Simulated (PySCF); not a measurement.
Input for PySCF:
```python
from pyscf import gto, scf, dft

mol = gto.M(
    atom='''
N    -1.079731    0.243807    0.157699
C     0.406750    0.243899   -0.264919
O     1.094770   -0.627805    0.073073
H    -1.302253    1.084187    0.712797
H    -1.695311    0.237833   -0.669897
H    -1.269485   -0.598636    0.727304
H     0.626506    1.129011   -0.869170
''',
    basis='def2-svp',
    charge=1,
    spin=0,
    verbose=4,
)

mf = dft.RKS(mol)
mf.xc = 'pbe'
mf.kernel()
```

Question: What does this run give for the HOMO energy, total energy, number of basis functions, Mulliken (on the basis functions themselves) charges in atom order, HOMO-LUMO gap, nuclear repulsion energy?

Answer: 
| Item | Value |
|---|---|
| HOMO energy | -13.46 eV |
| total energy | -169.8777 Eh |
| number of basis functions | 62 |
| Mulliken (on the basis functions themselves) charges in atom order | N1 -0.01, C2 0.18, O3 0.01, H4 0.23, H5 0.23, H6 0.22, H7 0.13 |
| HOMO-LUMO gap | 4.95 eV |
| nuclear repulsion energy | 76.8797 Eh |
